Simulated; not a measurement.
The numbers below are computed, except where a source is named.
Charge is removed step by step from the 6s1/2 level of Es, starting from [Rn] 5f11 7s2. Level of theory: Dirac Kohn-Sham, PBE, spin-unpolarised, spherical densities, point nucleus; open shells are shared between the two j in proportion to 2j + 1 (a radial shooting solver on a logarithmic mesh with Libxc functionals).

removed (e),E - E(0) (eV),eigenvalue (eV),E minus straight line (eV)
0,0.000,-57.821,0.000
0.1,5.836,-58.904,-0.519
0.2,11.782,-60.014,-0.929
0.3,17.840,-61.147,-1.227
0.4,24.012,-62.301,-1.410
0.5,30.301,-63.476,-1.477
0.6,36.708,-64.670,-1.426
0.7,43.235,-65.881,-1.254
0.8,49.885,-67.109,-0.960
0.9,56.657,-68.353,-0.543
1,63.556,-69.611,0.000

Removing the whole electron costs 63.556 eV by Delta-SCF, against 57.821 eV from minus the eigenvalue at the starting occupation. Slater's transition state (half an electron removed) gives 63.476 eV. Integrating minus the eigenvalue over the occupation (Janak's theorem) gives 63.556 eV. The mean slope of the eigenvalue, de/dn, is 11.8 eV per electron.

Timing: 11 timed runs behind this took 0.23 to 0.25 s of wall time each (median 0.24 s), on one thread (processor not recorded).
